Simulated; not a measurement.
All-electron atom: the thallium ion Tl2+ in [Xe] 4f14 5d10 6s1.

Method: Dirac Kohn-Sham, PBE, spin-unpolarised, spherical densities, point nucleus; computed with a radial shooting solver on a logarithmic mesh with Libxc functionals.

Energy parts (eV):
| part | energy |
|---|---|
| total | -552061.93 |
| kinetic | 639995.80 |
| electron-nucleus | -1393916.16 |
| Hartree | 212238.64 |
| exchange-correlation | -10380.20 |

Orbitals (lengths in bohr, moments of r in powers of bohr):
\begin{tabular}{lrrrrrr}
orbital & occ. & eigenvalue (eV) & <r^4> & <r> & <r^2> & small-component weight \\ \hline
1s1/2 & 2 & -85508.49 & 3.753e-07 & 0.01631 & 0.0003686 & 9.53e-02 \\
2s1/2 & 2 & -15225.97 & 0.00005410 & 0.06805 & 0.005545 & 2.19e-02 \\
2p1/2 & 2 & -14613.56 & 0.00003200 & 0.05589 & 0.003911 & 2.20e-02 \\
2p3/2 & 4 & -12547.54 & 0.00005094 & 0.06469 & 0.005095 & 1.94e-02 \\
3s1/2 & 2 & -3647.452 & 0.001958 & 0.1770 & 0.03596 & 7.36e-03 \\
3p1/2 & 2 & -3371.897 & 0.001701 & 0.1674 & 0.03273 & 7.30e-03 \\
3p3/2 & 4 & -2912.574 & 0.002394 & 0.1835 & 0.03909 & 6.55e-03 \\
3d3/2 & 4 & -2459.087 & 0.001576 & 0.1595 & 0.02987 & 6.44e-03 \\
3d5/2 & 6 & -2361.023 & 0.001745 & 0.1644 & 0.03160 & 6.24e-03 \\
4s1/2 & 2 & -827.9485 & 0.04327 & 0.3914 & 0.1731 & 2.52e-03 \\
4p1/2 & 2 & -709.3196 & 0.04586 & 0.3931 & 0.1760 & 2.42e-03 \\
4p3/2 & 4 & -597.6512 & 0.06371 & 0.4274 & 0.2077 & 2.13e-03 \\
4d3/2 & 4 & -404.3909 & 0.07444 & 0.4333 & 0.2170 & 1.93e-03 \\
4d5/2 & 6 & -383.5623 & 0.08213 & 0.4445 & 0.2281 & 1.86e-03 \\
5s1/2 & 2 & -148.5305 & 1.080 & 0.8780 & 0.8645 & 6.61e-04 \\
4f5/2 & 6 & -134.1225 & 0.1337 & 0.4645 & 0.2594 & 1.49e-03 \\
4f7/2 & 8 & -129.5237 & 0.1415 & 0.4710 & 0.2667 & 1.46e-03 \\
5p1/2 & 2 & -108.7747 & 1.494 & 0.9419 & 1.001 & 5.74e-04 \\
5p3/2 & 4 & -88.5672 & 2.203 & 1.036 & 1.212 & 4.83e-04 \\
5d3/2 & 4 & -34.5090 & 7.402 & 1.334 & 2.071 & 2.94e-04 \\
5d5/2 & 6 & -32.2562 & 8.628 & 1.383 & 2.229 & 2.74e-04 \\
6s1/2 & 1 & -25.3670 & 50.40 & 2.275 & 5.811 & 1.03e-04 \\
\end{tabular}

The highest occupied level is 6s1/2 at -25.367 eV. For comparison, the ionisation energy in NIST's Atomic Spectra Database is 29.852 eV (measured). In exact Kohn-Sham theory the highest level is minus the ionisation energy, but local and semilocal functionals leave it too shallow, through self-interaction and a potential that decays too fast; potentials with the right tail come closer. Summed over all electrons, <r^2> = 44.15 bohr^2, which gives a Langevin (diamagnetic) susceptibility term of -35 x 10^-6 cm^3/mol. The density falls to 0.001 e/bohr^3 at r = 3.61 bohr.

Beside tabulated values, note that spin-unpolarised runs miss the spin-polarisation part of the exchange energy of open shells.

Cost: the run behind this took 0.2 s of wall time on one thread (processor not recorded).
